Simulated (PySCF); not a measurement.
Isomers of C5H13N3Si.

All values: PBE0/pcSseg-1 (PySCF) at GFN2-xTB geometries, gas phase, one conformer each.

(1) Rank by the lowest Hirshfeld charge on any atom, highest value first.
A. `[CH3:1][C:2]#[C:3][CH2:4][NH:5][Si@H:6]([NH2:7])[NH:8][CH3:9]` with C3–C4–N5–Si6 74°, C4–N5–Si6–N7 -60°, N5–Si6–N7–H -82° and 50°, N5–Si6–N8–C9 -58°
B. `[CH3:1][CH2:2][C@@H:3]([C:4]#[N:5])[Si@@H:6]([NH2:7])[NH:8][CH3:9]` with C1–C2–C3–C4 62°, C2–C3–Si6–N7 -67°, C3–Si6–N7–H -45° and 175°, C3–Si6–N8–C9 173°
C. `[CH3:1][CH2:2][CH2:3][NH:4][CH2:5][Si@H:6]([NH2:7])[C:8]#[N:9]` with C1–C2–C3–N4 179°, C2–C3–N4–C5 69°, C3–N4–C5–Si6 169°, N4–C5–Si6–N7 -54°, C5–Si6–N7–H 178° and 34°

(2) Rank by dipole moment, lowest first.
A. `[CH3:1][CH2:2][C@@H:3]([C:4]#[N:5])[Si@@H:6]([NH2:7])[NH:8][CH3:9]` with C1–C2–C3–C4 62°, C2–C3–Si6–N7 -67°, C3–Si6–N7–H -45° and 175°, C3–Si6–N8–C9 173°
B. `[CH3:1]/[N:2]=[CH:3]\[C@@H:4]1[CH2:5][CH2:6][Si:7]1([NH2:8])[NH2:9]` with N2–C3–C4–C5 -176°, C6–Si7–N8–H -62° and 79°, C6–Si7–N9–H 22° and -122°
C. `[CH2:1]=[N:2][CH2:3][Si@:4]1([NH2:5])[CH2:6][CH2:7][N:8]1[CH3:9]` with C1–N2–C3–Si4 -107°, N2–C3–Si4–N5 -26°, C3–Si4–N5–H -6° and -166°
D. `[CH3:1][C:2]#[C:3][CH2:4][NH:5][Si@H:6]([NH2:7])[NH:8][CH3:9]` with C3–C4–N5–Si6 74°, C4–N5–Si6–N7 -60°, N5–Si6–N7–H -82° and 50°, N5–Si6–N8–C9 -58°
E. `[CH3:1][CH2:2][CH2:3][NH:4][CH2:5][Si@H:6]([NH2:7])[C:8]#[N:9]` with C1–C2–C3–N4 179°, C2–C3–N4–C5 69°, C3–N4–C5–Si6 169°, N4–C5–Si6–N7 -54°, C5–Si6–N7–H 178° and 34°

(3) Rank by LUMO energy, lowest first.
A. `[CH3:1]/[N:2]=[CH:3]\[C@@H:4]1[CH2:5][CH2:6][Si:7]1([NH2:8])[NH2:9]` with N2–C3–C4–C5 -176°, C6–Si7–N8–H -62° and 79°, C6–Si7–N9–H 22° and -122°
B. `[CH3:1][C:2]#[C:3][CH2:4][NH:5][Si@H:6]([NH2:7])[NH:8][CH3:9]` with C3–C4–N5–Si6 74°, C4–N5–Si6–N7 -60°, N5–Si6–N7–H -82° and 50°, N5–Si6–N8–C9 -58°
C. `[CH3:1][CH2:2][C@@H:3]([C:4]#[N:5])[Si@@H:6]([NH2:7])[NH:8][CH3:9]` with C1–C2–C3–C4 62°, C2–C3–Si6–N7 -67°, C3–Si6–N7–H -45° and 175°, C3–Si6–N8–C9 173°
D. `[CH3:1][CH2:2][CH2:3][NH:4][CH2:5][Si@H:6]([NH2:7])[C:8]#[N:9]` with C1–C2–C3–N4 179°, C2–C3–N4–C5 69°, C3–N4–C5–Si6 169°, N4–C5–Si6–N7 -54°, C5–Si6–N7–H 178° and 34°
E. `[CH2:1]=[N:2][CH2:3][Si@:4]1([NH2:5])[CH2:6][CH2:7][N:8]1[CH3:9]` with C1–N2–C3–Si4 -107°, N2–C3–Si4–N5 -26°, C3–Si4–N5–H -6° and -166°

Answers

(1) C (-0.310 e), B (-0.321 e), A (-0.333 e).

(2) C (0.56 D), D (1.69 D), B (3.97 D), A (4.42 D), E (4.93 D).

(3) D (-0.28 eV), E (-0.14 eV), A (0.34 eV), C (0.60 eV), B (1.19 eV).

All values together:

| SMILES | μ (D) | HOMO (eV) | LUMO (eV) | lowest IAO charge (e) | highest IAO charge (e) | lowest Hirshfeld charge (e) | highest Hirshfeld charge (e) |
| --- | --- | --- | --- | --- | --- | --- | --- |
| CC#CCN[Si@H](N)NC | 1.69 | -6.59 | 1.19 | -0.858 (N) | +1.215 (Si) | -0.333 (N) | +0.420 (Si) |
| C/N=C\[C@@H]1CC[Si]1(N)N | 3.97 | -6.32 | 0.34 | -0.842 (N) | +1.260 (Si) | -0.317 (N) | +0.453 (Si) |
| C=NC[Si@]1(N)CCN1C | 0.56 | -5.96 | -0.14 | -0.845 (N) | +1.239 (Si) | -0.321 (N) | +0.439 (Si) |
| CC[C@@H](C#N)[Si@@H](N)NC | 4.42 | -7.05 | 0.60 | -0.864 (N) | +1.154 (Si) | -0.321 (N) | +0.417 (Si) |
| CCCNC[Si@H](N)C#N | 4.93 | -6.67 | -0.28 | -0.840 (N) | +1.042 (Si) | -0.310 (N) | +0.428 (Si) |

Conformers: `[CH3:1][C:2]#[C:3][CH2:4][NH:5][Si@H:6]([NH2:7])[NH:8][CH3:9]` with C3–C4–N5–Si6 74°, C4–N5–Si6–N7 -60°, N5–Si6–N7–H -82° and 50°, N5–Si6–N8–C9 -58°; `[CH3:1]/[N:2]=[CH:3]\[C@@H:4]1[CH2:5][CH2:6][Si:7]1([NH2:8])[NH2:9]` with N2–C3–C4–C5 -176°, C6–Si7–N8–H -62° and 79°, C6–Si7–N9–H 22° and -122°; `[CH2:1]=[N:2][CH2:3][Si@:4]1([NH2:5])[CH2:6][CH2:7][N:8]1[CH3:9]` with C1–N2–C3–Si4 -107°, N2–C3–Si4–N5 -26°, C3–Si4–N5–H -6° and -166°; `[CH3:1][CH2:2][C@@H:3]([C:4]#[N:5])[Si@@H:6]([NH2:7])[NH:8][CH3:9]` with C1–C2–C3–C4 62°, C2–C3–Si6–N7 -67°, C3–Si6–N7–H -45° and 175°, C3–Si6–N8–C9 173°; `[CH3:1][CH2:2][CH2:3][NH:4][CH2:5][Si@H:6]([NH2:7])[C:8]#[N:9]` with C1–C2–C3–N4 179°, C2–C3–N4–C5 69°, C3–N4–C5–Si6 169°, N4–C5–Si6–N7 -54°, C5–Si6–N7–H 178° and 34°.

Timing: 5 timed runs behind this (PBE0/pcSseg-1 NMR shielding; inputs of 22 atoms) took 68 s to 3.1 min of wall time each (median 89 s), on one thread of various Arm Neoverse and Intel Xeon processors. The hosts were shared with other jobs.
